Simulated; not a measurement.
Reactions of C₃H₉GaO₃, SMILES `C[O][Ga]([O]C)[O]C`.

Calculated with an electronic-structure code (gas phase, PBE0-D4/def2-TZVP geometries, no zero-point term in ΔE). CCSD(T)/CBS adds triple-zeta CCSD(T) − MP2 to the extrapolated MP2 energy (def2 sets, frozen cores). This one scheme is used for every species, atoms too. DFT in def2-TZVPP. No spin–orbit coupling; open shells (•) take unrestricted orbitals. Spin–orbit coupling would lower the free atoms: a little for C, O; clearly for Ga. For Ga outer-core shells are correlated without core-valence functions, so the limit isn't a true one: a few kJ/mol of doubt a bond, and 10 to 20 or more in all where bonds break to atoms. Scalar relativity is left out up to krypton. One conformer a species, not always the lowest. Close contacts that the SMILES don't draw, and that count in the energies: O···B 1.66 Å in `BC(O)O`; O···B 1.65 Å in `BC(O)OC`.

```
                                                                            reaction  B2PLYP (kJ/mol)  ωB97M-V (kJ/mol)  r2SCAN-D4 (kJ/mol)
                                 `C[O][Ga]([O]C)[O]C` + H₂ → `C[O][GaH][O]C` + CH₃OH               22                18                  24
                           `C[O][Ga]([O]C)[O]C` + H₂S → `C[O][Ga]([SH])[O]C` + CH₃OH              -39               -43                 -44
`C[O][Ga]([O]C)[O]C` + `N[SiH](N)[SiH3]` → `CN[SiH](N)[SiH3]` + `C[O][Ga]([OH])[O]C`              -19               -21                 -20
                           `C[O][Ga]([O]C)[O]C` + H₂O → `C[O][Ga]([OH])[O]C` + CH₃OH               -7                -6                  -6
                     `C[O][Ga]([O]C)[O]C` → `[CH2]` (triplet) + `C[O][Ga]([OH])[O]C`              367               377                 353
                                      `C[O][Ga]([O]C)[O]C` → `C[O][GaH][O]C` + `C=O`              139               144                 151
                      `C[O][Ga]([O]C)[O]C` + `NCSS` → `CNCSS` + `C[O][Ga]([OH])[O]C`              -33               -35                 -35
                        `C[O][Ga]([O]C)[O]C` + `OBS` → `COBS` + `C[O][Ga]([OH])[O]C`              -13               -13                 -11
                                     `C[O][Ga]([O]C)[O]C` → 3 C• + Ga• + 9 H• + 3 O•             5947              6005                6023
                  `C[O][Ga]([O]C)[O]C` + `BC(O)O` → `BC(O)OC` + `C[O][Ga]([OH])[O]C`              -24               -24                 -24
```

Task: Give the CCSD(T)/CBS values in the same order. (Best estimate.)

Result: Computed: 25, -42, -22, -3, 372, 150, -37, -13, 6026, -24 kJ/mol.

Largest T1 diagnostic: 0.015, for `C=O`.

Wall-clock times of runs on species here (2 to 16 atoms): PBE0-D4/def2-TZVPP single point (18 runs), 0.05 to 7.5 s each on 2 to 4 threads, plus one NVIDIA H100 GPU for 4 of the runs; B97M-V/def2-TZVPP single point (14 runs), 0.15 to 12 s each on 2 to 4 threads, plus one NVIDIA H100 GPU for one of the runs; CCSD(T)/def2-TZVPP single point (18 runs), 0.1 s to 5.8 min each on 2 to 4 threads, plus one NVIDIA H100 GPU for 4 of the runs; PBE0-D4/def2-TZVP vibrational analysis (14 runs), 0.15 s to 3.3 min each on 2 to 4 threads, plus one NVIDIA H100 GPU for one of the runs. They ran on various AMD EPYC and Arm Neoverse processors (where recorded). Some hosts and some GPUs were shared with other jobs. The program was a development build.
